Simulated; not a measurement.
Species: Ra II. Configuration: [Rn] 7s1. All-electron calculation, scalar-relativistic Kohn-Sham, PBE, spin-polarised, spherical densities, finite nucleus; open shells are filled with parallel spins first (spin-orbit coupling, left out, can overturn this in heavy ions); Fermi nuclear charge, rms radius 5.7211 fm. Program: a radial shooting solver on a logarithmic mesh with Libxc functionals.

Normalised radial functions P(r) = r R(r), r in bohr:

r	5d down	6s down
0.0024	0.0002	0.0894
0.003879	0.0007	0.1082
0.006268	0.0025	0.1137
0.01013	0.0085	0.0859
0.01637	0.0279	0.0038
0.02646	0.0828	-0.1184
0.04275	0.2076	-0.1689
0.0691	0.3860	0.0113
0.1117	0.3881	0.2433
0.1805	-0.1229	-0.0380
0.2916	-0.6275	-0.3256
0.4713	0.0575	0.3259
0.7616	1.0891	0.2573
1.231	0.8689	-0.7837
1.989	0.2255	-0.7411
3.215	0.0163	-0.1729
5.195	0.0002	-0.0089
8.396	0.0000	0.0000
13.57	0.0000	0.0000

5d down: eigenvalue -74.898 eV, 2 radial nodes at r = 0.166, 0.461 bohr, <r> = 0.995 bohr, 90 % of the charge inside 1.46 bohr. 6s down: eigenvalue -40.540 eV, 5 radial nodes at r = 0.0166, 0.0678, 0.174, 0.387, 0.858 bohr, <r> = 1.67 bohr, 90 % of the charge inside 2.38 bohr.

Cost: the calculation behind this took 0.4 s of wall time on one thread (processor not recorded).
